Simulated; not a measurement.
Species: Ga9+. Configuration: [Ne] 3s1 3p6 3d5 (not the ground configuration). All-electron calculation, scalar-relativistic Kohn-Sham, r2SCAN, spin-polarised, spherical densities, finite nucleus; open shells are filled with parallel spins first; meta-GGA in the generalised Kohn-Sham scheme; Fermi nuclear charge, rms radius 3.9973 fm. Program: a radial shooting solver on a logarithmic mesh with Libxc functionals.

Radial electron density D(r) = 4 pi r^2 rho(r):

```
   r/bohr * D(r) (the largest magnitude, 43.2, reaches the edge; | marks zero)
  0.00229 | *
 0.002865 |  *
 0.003613 |   *
 0.004557 |     *
 0.005701 |       *
  0.00719 |           *
 0.008995 |               *
  0.01134 |                     *
  0.01419 |                            *
   0.0179 |                                   *
  0.02257 |                                          *
  0.02824 |                                              *
  0.03561 |                                               *
  0.04455 |                                             *
  0.05618 |                                         *
  0.07029 |                                      *
  0.08864 |                                         *
   0.1118 |                                                *
   0.1399 |                                                      *
   0.1764 |                                                    *
   0.2207 |                                          *
   0.2783 |                             *
   0.3482 |                        *
   0.4391 |                          *
   0.5537 |                           *
   0.6927 |                    *
   0.8736 |          *
    1.093 |   *
    1.378 |*
    1.724 *
    2.175 *
```

D(r) has 3 maxima, at r = 0.0342, 0.152, 0.511 bohr, and minima at 0.0720, 0.351 bohr, inside which lie 2.09, 10.95 electrons.

Time and hardware: the run behind this took 0.12 s of wall time on one thread (processor not recorded).
